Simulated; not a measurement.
Reactions of `F[SiH2]O[SiH](F)F`.

Gas-phase electronic energies from the program, PBE0-D4/def2-TZVP geometries. CCSD(T)/CBS is the MP2 limit (def2-TZVPP, def2-QZVPP) plus CCSD(T) − MP2 in def2-TZVPP, frozen cores. This one scheme is used for every species. Functionals use def2-TZVPP. Each species was taken in one conformer, which may not be the lowest.

| reaction | r2SCAN-D4 (eV) | HF/CBS(def2) (eV) | PBE-D4 (eV) | ωB97X-V (eV) | CCSD(T)/CBS(def2) (eV) |
| --- | --- | --- | --- | --- | --- |
| `F[SiH2]O[SiH](F)F` + `BC[SiH3]` → `BC([SiH3])[SiH2]F` + `O[SiH](F)F` | 1.06 | 1.43 | 0.93 | 1.07 | 1.07 |
| `F[SiH2]O[SiH](F)F` + `CN[SiH2]O` → `CN([SiH2]O)[SiH](F)F` + `O[SiH2]F` | 0.54 | 0.79 | 0.46 | 0.53 | 0.54 |
| `F[SiH2]O[SiH](F)F` + `[CH3][AlH][OH]` → `[CH3][AlH][O][SiH](F)F` + `O[SiH2]F` | -0.15 | -0.16 | -0.15 | -0.15 | -0.15 |
| `F[SiH2]O[SiH](F)F` + `OCS` → `OC(S)[SiH2]F` + `O[SiH](F)F` | 1.23 | 1.65 | 1.08 | 1.26 | 1.29 |
| `F[SiH2]O[SiH](F)F` + `C=C(S)S` → `C=C(S)S[SiH2]F` + `O[SiH](F)F` | 0.62 | 0.97 | 0.47 | 0.63 | 0.65 |
| `F[SiH2]O[SiH](F)F` + `O[SiH2]O` → `O[SiH2]O[SiH2]F` + `O[SiH](F)F` | -0.01 | -0.01 | -0.01 | -0.02 | -0.01 |
| `F[SiH2]O[SiH](F)F` + `CO[SiH](F)S` → `CO[SiH](F)S[SiH2]F` + `O[SiH](F)F` | 0.51 | 0.89 | 0.37 | 0.56 | 0.57 |
| `F[SiH2]O[SiH](F)F` + `CO[SiH2]N` → `CO[SiH2]N[SiH2]F` + `O[SiH](F)F` | 0.51 | 0.68 | 0.44 | 0.51 | 0.52 |
| `F[SiH2]O[SiH](F)F` + `C=C[SiH2]S` → `C=C[SiH2]S[SiH](F)F` + `O[SiH2]F` | 0.62 | 1.04 | 0.48 | 0.65 | 0.69 |
| `F[SiH2]O[SiH](F)F` + `C=N` → `C=N[SiH](F)F` + `O[SiH2]F` | 0.83 | 0.98 | 0.74 | 0.83 | 0.87 |

Largest T1 diagnostic: 0.013, for `C=N[SiH](F)F`.

Wall times of runs on species here (5 to 14 atoms): PBE-D4/def2-TZVPP single point (23 runs), 0.95 to 3.9 s each on 2 to 4 threads, plus one NVIDIA H100 GPU for 4 of the runs; PBE0-D4/def2-TZVP vibrational analysis (15 runs), 11 s to 3.6 min each on 2 to 4 threads. They ran on various AMD EPYC, Arm Neoverse and Intel Xeon processors (where recorded). Some hosts and some GPUs were shared with other jobs. The program was a development build.
